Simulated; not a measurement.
Results of a calculation; reference values are marked as such.
Species: Cs16+. Configuration: [Kr] 4d3. Level of theory: scalar-relativistic Kohn-Sham, LB94 model potential, spin-polarised, spherical densities, finite nucleus; open shells are filled with parallel spins first (spin-orbit coupling, left out, can overturn this in heavy ions); Fermi nuclear charge, rms radius 4.8041 fm (a radial shooting solver on a logarithmic mesh with Libxc functionals).

Radial electron density D(r) = 4 pi r^2 rho(r):

r (bohr),D(r) (e/bohr),spin D(r)
0.002481,10.12,-0.000131
0.002797,12.17,-0.000158
0.003179,14.75,-0.000191
0.003585,17.57,-0.000226
0.004074,21.05,-0.000270
0.00463,25.03,-0.000320
0.005221,29.22,-0.000371
0.005934,34.15,-0.000431
0.00669,39.16,-0.000490
0.007604,44.79,-0.000555
0.008642,50.54,-0.000618
0.009744,55.85,-0.000671
0.01107,61.14,-0.000714
0.01249,65.45,-0.000732
0.01419,69.05,-0.000710
0.01613,71.31,-0.000616
0.01819,72.05,-0.000411
0.02067,71.38,0.0000331
0.0233,69.61,0.000834
0.02649,67.02,0.00245
0.02986,64.66,0.00524
0.03394,63.18,0.0107
0.03858,63.68,0.0205
0.04349,66.52,0.0366
0.04943,72.07,0.0656
0.05574,78.89,0.110
0.06335,86.32,0.184
0.072,91.80,0.298
0.08118,93.41,0.449
0.09226,90.45,0.667
0.104,83.90,0.923
0.1182,75.18,1.23
0.1333,68.42,1.52
0.1515,65.53,1.76
0.1722,67.98,1.85
0.1942,73.24,1.73
0.2207,77.84,1.37
0.2488,77.24,0.849
0.2828,69.31,0.288
0.3214,55.48,-0.0173
0.3624,41.31,0.171
0.4118,29.70,1.00
0.4643,24.28,2.26
0.5278,23.21,3.76
0.5998,23.55,4.90
0.6763,22.27,5.28
0.7686,18.21,4.82
0.8667,12.85,3.76
0.985,7.364,2.43
1.111,3.624,1.34
1.262,1.371,0.581
1.435,0.4069,0.198
1.617,0.1023,0.0564
1.838,0.01768,0.0111
2.073,0.002540,0.00178
2.356,0.0002258,0.000175

D(r) has 4 maxima, at r = 0.0183, 0.0799, 0.232, 0.595 bohr, and minima at 0.0353, 0.152, 0.515 bohr, inside which lie 1.98, 11.11, 29.46 electrons.

Timing: the calculation behind this took 0.19 s of wall time on one thread (processor not recorded).
